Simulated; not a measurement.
Rh4+, configuration [Kr] 4d5. Calculated with a radial shooting solver on a logarithmic mesh with Libxc functionals: non-relativistic Kohn-Sham, PBE, spin-unpolarised, spherical densities, point nucleus; relativity is left out, which matters for an element this heavy.

Normalised radial functions P(r) = r R(r), r in bohr:

| r | 3s | 4s |
|---|---|---|
| 0.001452 | 0.1110 | 0.0480 |
| 0.00189 | 0.1417 | 0.0613 |
| 0.002442 | 0.1785 | 0.0772 |
| 0.003179 | 0.2245 | 0.0971 |
| 0.00414 | 0.2794 | 0.1208 |
| 0.00539 | 0.3427 | 0.1481 |
| 0.007019 | 0.4122 | 0.1781 |
| 0.00914 | 0.4825 | 0.2085 |
| 0.01181 | 0.5423 | 0.2342 |
| 0.01537 | 0.5797 | 0.2501 |
| 0.02002 | 0.5697 | 0.2454 |
| 0.02607 | 0.4840 | 0.2076 |
| 0.03394 | 0.2951 | 0.1249 |
| 0.0442 | -0.0086 | -0.0076 |
| 0.05709 | -0.3864 | -0.1714 |
| 0.07434 | -0.7720 | -0.3358 |
| 0.0968 | -0.9915 | -0.4217 |
| 0.126 | -0.8562 | -0.3438 |
| 0.1641 | -0.2698 | -0.0639 |
| 0.2137 | 0.6319 | 0.3343 |
| 0.2761 | 1.4410 | 0.6208 |
| 0.3595 | 1.7909 | 0.5608 |
| 0.4681 | 1.5197 | 0.0625 |
| 0.6095 | 0.9078 | -0.6360 |
| 0.7936 | 0.3717 | -1.1161 |
| 1.025 | 0.1027 | -1.1217 |
| 1.335 | 0.0160 | -0.7600 |
| 1.738 | 0.0013 | -0.3504 |
| 2.263 | 0.0000 | -0.1055 |
| 2.947 | 0.0000 | -0.0190 |
| 3.838 | 0.0000 | -0.0018 |

3s: eigenvalue -620.73 eV, 2 radial nodes at r = 0.0439, 0.179 bohr, <r> = 0.403 bohr, 90 % of the charge inside 0.593 bohr. 4s: eigenvalue -129.43 eV, 3 radial nodes at r = 0.0436, 0.172, 0.480 bohr, <r> = 0.993 bohr, 90 % of the charge inside 1.44 bohr.

Time and hardware: the run behind this took 0.08 s on one thread (processor not recorded).
